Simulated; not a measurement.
Task: The mean radii <r> (bohr) of the occupied orbitals of an atom or ion are listed with their occupations. Calculated with a radial shooting solver on a logarithmic mesh with Libxc functionals: Dirac Kohn-Sham, PBE, spin-unpolarised, spherical densities, point nucleus.

| orbital | occ. | <r> |
|---|---|---|
| 1s1/2 | 2 | 0.01408 |
| 2s1/2 | 2 | 0.05841 |
| 2p1/2 | 2 | 0.04744 |
| 2p3/2 | 4 | 0.05740 |
| 3s1/2 | 2 | 0.1515 |
| 3p1/2 | 2 | 0.1425 |
| 3p3/2 | 4 | 0.1601 |
| 3d3/2 | 4 | 0.1382 |
| 3d5/2 | 6 | 0.1435 |
| 4s1/2 | 2 | 0.3193 |
| 4p1/2 | 2 | 0.3164 |
| 4p3/2 | 4 | 0.3465 |
| 4d3/2 | 4 | 0.3379 |
| 4d5/2 | 6 | 0.3463 |
| 4f5/2 | 6 | 0.3216 |

Name the element and its charge. Open shells, if any, fill j = l - 1/2 first.

Result: Z = 90, thorium, charge +38: Th38+ in [Kr] 4d10 4f6. The 1s radius gives Z: for a bare nucleus <r> = (2 gamma + 1)/(2Z) with gamma = sqrt(1 - (Z/c)^2), 0.01393 bohr for Z = 90, and screening makes it slightly larger (0.01408 here). The occupations add up to 52, and the charge is Z minus that.

Time and hardware: the run behind this took 0.12 s (wall time) on one thread (processor not recorded).
